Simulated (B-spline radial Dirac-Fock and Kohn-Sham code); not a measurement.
**X-ray scattering factor of Rf⁷²⁺**

System: Rf⁷²⁺, configuration [Ar] 3d10 4s2 4p2 (predicted ground configuration).

The run's input, task.json:

```json
{"items": [{
  "Z": 104,
  "q": 72,
  "cfg": [[1, 0, 2], [2, 0, 2], [2, 1, 6], [3, 0, 2], [3, 1, 6], [3, 2, 10], [4, 0, 2], [4, 1, 2]],
  "A": 267,
  "rrms": 5.9532,
  "do": ["scatter"],
  "s": [0.0, 0.05, 0.1, 0.15, 0.2, 0.25, 0.3, 0.35, 0.4, 0.45, 0.5, 0.6, 0.7, 0.8, 0.9, 1.0, 1.1, 1.2, 1.4, 1.6, 1.8, 2.0, 2.5, 3.0, 3.5, 4.0, 5.0, 6.0],
  "pz": [0, 0.1, 0.2, 0.3, 0.4, 0.5, 0.6, 0.8, 1.0, 1.2, 1.4, 1.6, 1.8, 2.0, 2.5, 3.0, 4.0, 5.0, 7.0, 10.0, 15.0, 20.0, 30.0, 40.0, 60.0, 100.0],
  "hv_scatter": [5000, 8047.8, 17479.3, 20000, 30000, 100000, 200000, 500000]
}]}
```

Command: `python xray_run.py task.json out`

The computed values come from a radial B-spline solver: configuration-average Dirac-Fock orbitals. f₀ is the Fourier transform of the spherical electron density, S the Waller-Hartree incoherent function, and s = sin θ/λ. The electron scattering factor follows from the Mott-Bethe formula f_e = 0.023934 Å⁻¹·(Z − f₀)/s².

| s (Å⁻¹) | f₀ | S | f_e (Å) |
| --- | --- | --- | --- |
| 0 | 32.000 | 0.000 | – |
| 0.05 | 31.989 | 0.012 | 689.403 |
| 0.1 | 31.957 | 0.046 | 172.428 |
| 0.15 | 31.903 | 0.104 | 76.692 |
| 0.2 | 31.828 | 0.184 | 43.184 |
| 0.25 | 31.732 | 0.285 | 27.675 |
| 0.3 | 31.615 | 0.408 | 19.250 |
| 0.35 | 31.478 | 0.551 | 14.169 |
| 0.4 | 31.322 | 0.714 | 10.872 |
| 0.45 | 31.146 | 0.894 | 8.611 |
| 0.5 | 30.952 | 1.091 | 6.993 |
| 0.6 | 30.512 | 1.532 | 4.886 |
| 0.7 | 30.007 | 2.024 | 3.614 |
| 0.8 | 29.444 | 2.558 | 2.788 |
| 0.9 | 28.830 | 3.122 | 2.221 |
| 1 | 28.173 | 3.707 | 1.815 |
| 1.1 | 27.481 | 4.303 | 1.514 |
| 1.2 | 26.761 | 4.904 | 1.284 |
| 1.4 | 25.267 | 6.096 | 0.961 |
| 1.6 | 23.744 | 7.250 | 0.750 |
| 1.8 | 22.235 | 8.350 | 0.604 |
| 2 | 20.774 | 9.394 | 0.498 |
| 2.5 | 17.450 | 11.773 | 0.331 |
| 3 | 14.661 | 13.863 | 0.238 |
| 3.5 | 12.363 | 15.699 | 0.179 |
| 4 | 10.481 | 17.325 | 0.140 |
| 5 | 7.769 | 20.109 | 0.092 |
| 6 | 6.184 | 22.376 | 0.065 |

f₀ starts at the number of electrons, 32, and has fallen to half at s ≈ 2.76 Å⁻¹. The sum of ⟨r²⟩ over the electrons is 0.5869 bohr². For an ion f_e diverges as s goes to zero, because of the net charge.
